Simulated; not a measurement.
cis-NiI2(py)2 (C10H10I2N2Ni). Charge 0, multiplicity 1. Geometry PBE-D4/def2-SVP, basis def2-TZVP.

```
run  HOMO (eV)  LUMO (eV)
  A      -4.52      -3.14
  B      -4.69      -3.06
  C      -5.32      -2.11
  D      -4.65      -2.85
```

In the def2 sets I takes a core potential; there is no spin–orbit coupling. Single mean-field runs in def2-TZVP are fitted with def2-universal-jkfit. No other spin state of charge 0 was run. Another isomer (singlet) lies 0.51 eV lower at PBE0-D4/def2-TZVP; other spin states weren't run for this one.

Question: The runs used B97M-V, PBE, PBE0, r2SCAN. Estimate which is which.

Answer: A PBE (0 % exact exchange); B r2SCAN (0 % exact exchange); C PBE0 (25 % exact exchange); D B97M-V (0 % exact exchange). Exact exchange lowers occupied and raises empty levels; among semilocal functionals meta-GGAs tend to open the gap a little, and such runs are hard to tell apart. The gap grows from 1.38 eV (PBE) to 3.21 eV (PBE0). The restricted singlet is unstable towards broken spin symmetry in Hartree–Fock (as tested in another run); at r2SCAN-D4/def2-TZVP, PBE0-D4/def2-TZVP, B97M-V/def2-TZVP this wasn't settled.

Timing: 4 timed runs behind this (inputs of 25 atoms) needed 3.5 to 6 s of wall time each, on one NVIDIA H100 GPU, with 2 threads of AMD EPYC 7R13. The hosts and some GPUs were shared with other jobs. The program was a development build.
